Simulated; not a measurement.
Reactions of `CC1(F)C=C1[SiH3]`.

Program: an electronic-structure code. Geometries: PBE0-D4/def2-TZVP. ΔE: electronic, gas phase. CCSD(T)/CBS adds triple-zeta CCSD(T) − MP2 to the extrapolated MP2 energy (def2 sets, frozen cores). This one scheme is used for every species, atoms too. Open shells (•) are unrestricted, without spin–orbit coupling. Spin–orbit coupling would lower the free atoms: a little for C, F, Si. Bonds to Zn are less sure, by a few kJ/mol each and by 10 to 20 or more in all where they break to atoms, as the def2 sets lack core-valence functions. Scalar relativity is left out up to krypton. Each species was taken in one conformer, which may not be the lowest.

Q: Order these by ΔE at CCSD(T)/CBS, lowest first. (An estimate is asked.)
A. `CC1(F)C=C1[SiH3]` + `CCSS` → `CCSS[SiH3]` + `CC1(F)C=C1`
B. `CC1(F)C=C1[SiH3]` → `FC1C=C1[SiH3]` + `[CH2]` (triplet)
C. `CC1(F)C=C1[SiH3]` + H₂ → `FC1C=C1[SiH3]` + CH₄
D. `CC1(F)C=C1[SiH3]` + H₂ → `CC1(F)C=C1` + SiH₄
E. `CC1(F)C=C1[SiH3]` → 4 C• + F• + 7 H• + Si•
F. `CC1(F)C=C1[SiH3]` + `OBS` → `[SiH3]OBS` + `CC1(F)C=C1`
G. `CC1(F)C=C1[SiH3]` + `[NH2][ZnH]` → `C[NH][ZnH]` + `FC1C=C1[SiH3]`
H. `CC1(F)C=C1[SiH3]` + `[OH][AlH][SiH3]` → `[SiH3][O][AlH][SiH3]` + `CC1(F)C=C1`

A: H (-20.1 kcal/mol), F (-14.5 kcal/mol), C (-11.8 kcal/mol), A (-8.5 kcal/mol), D (+0.8 kcal/mol), G (+16.2 kcal/mol), B (+108.4 kcal/mol), E (+1209.7 kcal/mol).

Largest T1 diagnostic: 0.016, for `[NH2][ZnH]`.

Wall times of runs on species here (2 to 13 atoms): PBE0-D4/def2-TZVP relaxation (15 runs), 0.15 to 96 s each; PBE0-D4/def2-TZVP vibrational analysis (12 runs), 0.15 s to 9.5 min each. They ran on 2 to 4 threads of various AMD EPYC, Arm Neoverse and Intel Xeon processors (where recorded). Some hosts were shared, so the times are rough. The program was a development build.
